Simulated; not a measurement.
## From O to Se: the HOMO–LUMO gap

All atoms of one element are swapped for its congeners: C3H9AlO3 `C[O][Al]([O]C)[O]C`; C3H9AlS3 `C[S][Al]([S]C)[S]C`; C3H9AlSe3 `C[Se][Al]([Se]C)[Se]C`. All are singlets with charge 0.

Shapes, held fixed at every level: PBE0-D4/def2-TZVP. Programs: an electronic-structure code. Values in eV.

```json
{"level": "PBE-D4/def2-TZVPP", "C3H9AlO3": "5.29", "C3H9AlSe3": "4.22"}
{"level": "B3LYP-D4/def2-TZVPP", "C3H9AlO3": "7.20", "C3H9AlSe3": "5.64"}
{"level": "BHLYP-D4/def2-TZVPP", "C3H9AlO3": "10.00", "C3H9AlSe3": "7.78"}
{"level": "PBE0-D4/def2-TZVPP", "C3H9AlO3": "7.74", "C3H9AlSe3": "6.01"}
{"level": "wB97X-V/def2-TZVPP", "C3H9AlO3": "12.15", "C3H9AlSe3": "10.11"}
{"level": "wB97M-V/def2-TZVPP", "C3H9AlO3": "11.71", "C3H9AlSe3": "9.77"}
```

Estimate the column for C3H9AlS3 from its neighbours.

The mean of the neighbours at wB97M-V/def2-TZVPP is 10.74 eV, against 10.36 from the run: the member lies nearer Se. All rows: PBE-D4/def2-TZVPP 4.62; B3LYP-D4/def2-TZVPP 6.13; BHLYP-D4/def2-TZVPP 8.41; PBE0-D4/def2-TZVPP 6.53; wB97X-V/def2-TZVPP 10.75; wB97M-V/def2-TZVPP 10.36 eV. At wB97M-V/def2-TZVPP the HOMO–LUMO gap falls at every step, from 11.71 to 9.77 eV. Every level shows the same order. Relativity is left out for Se unless named. Orbital gaps aren't excitation energies, and the LUMO depends on the basis.

Run times: 18 timed runs behind this (inputs of 16 atoms) needed 4.1 to 18 s of wall time each (median 8 s), on one NVIDIA H100 GPU, with 2 to 4 threads of AMD EPYC 7R13. For example: PBE-D4/def2-TZVPP single point (3 runs), 5.5 to 8.5 s each; wB97M-V/def2-TZVPP single point (3 runs), 4.8 to 18 s each. The times give a sense of scale, and aren't a controlled comparison. The hosts and some GPUs were shared, and the program was a development build.
